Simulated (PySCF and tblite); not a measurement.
Values are calculated unless marked as measured or tabulated.
C₇H₁₅B, numbered as in [CH3:1][CH2:2][B:3]1[CH2:4][CH2:5][CH2:6][CH2:7][CH2:8]1.

Search: ETKDG and KDG, UFF, GFN2-xTB, 90 starts; geometries at PBE0-D3(BJ)/def2-SVP. Energies: B3LYP-D3(BJ)/def2-SVPD (IEF-PCM, chloroform), with GFN2-xTB thermal terms (modes under about 100 cm⁻¹ blended into free rotors). Symmetry numbers and mirror images are counted. Conformers within 3 kcal/mol (GFN2-xTB free energy) were kept, 6 at most. Run with PySCF (density fitting) and tblite.

Torsions listed: C1–C2–B3–C4. The 6-ring runs over atoms 3–4–5–6–7–8. Of a mirror pair one member is shown.

```
conformer                                                                    shape   symmetry
        1   6-ring flattened chair (ring torsions -41, 60, -60, 41, -24, 24°); 91°         Cs
        2         6-ring twist-boat (ring torsions -57, 36, 22, -56, 34, 21°); 10°  C1 (pair)
        3  6-ring flattened chair (ring torsions 42, -60, 59, -40, 24, -25°); 164°  C1 (pair)
```

Task: Which of these conformers is the most populated at 298.15 K, and with what share?

Result: Conformer 3, about 87 %.

Task: Give the DFT energies and free energies relative to the lowest, and all weights.

Result: 
```tsv
conformer	shape	E(DFT) kcal/mol	G(298.15 K) kcal/mol	weight %
1	6-ring flattened chair (ring torsions -41, 60, -60, 41, -24, 24°); 91°	0.51	1.12	13.2
2	6-ring twist-boat (ring torsions -57, 36, 22, -56, 34, 21°); 10°	3.54	3.38	0.3
3	6-ring flattened chair (ring torsions 42, -60, 59, -40, 24, -25°); 164°	0.00	0.00	86.6
```

Task: How does its share change from 250 K to 373.15 K?

Result: From 89 % to 83 %; the mixing entropy goes from 1.93 to 2.13 cal/(mol K).

The calculation behind this (23 atoms in its input) took 9.8 min of wall time on one thread of Intel Xeon. The host was shared with other jobs.
